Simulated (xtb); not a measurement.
Here is a job for xtb.
```
$ xtb mol.xyz --gfn 2 --chrg 1 --uhf 1 --etemp 1000 --json

# file mol.xyz
4

S     -0.80955851    -0.03765018     0.59460666
S      0.80955851     0.03765018    -0.59460666
H     -1.71863123    -0.08126760    -0.40514565
H      1.71863123     0.08126760     0.40514566
```

Task: What partial charges in atom order does GFN2-xTB run with xtb 6.7.1 give?

Result: S1 0.27, S2 0.27, H3 0.23, H4 0.23

Task: What is the computed total energy (a free energy at this electronic temperature) (GFN2-xTB)?

Result: -7.016916 Ha
